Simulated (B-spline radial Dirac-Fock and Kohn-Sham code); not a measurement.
These are calculated numbers from a radial finite-basis atomic code; the model is Dirac-Fock (average of configuration) total-energy differences with a finite nucleus, the Breit interaction including its frequency dependence, and self-energy and vacuum-polarisation corrections. Free neutral atoms.

**Question.** Order these X-ray lines by photon energy, lowest first.
A. Hf Lβ15
B. At Lβ5
C. Ho Lη
D. Ac Lα2
E. Np Lα1
F. Am Lα1

**Answer.** C (6783.0 eV), A (9334.4 eV), D (12498.6 eV), E (13942.5 eV), B (14170.2 eV), F (14615.3 eV).
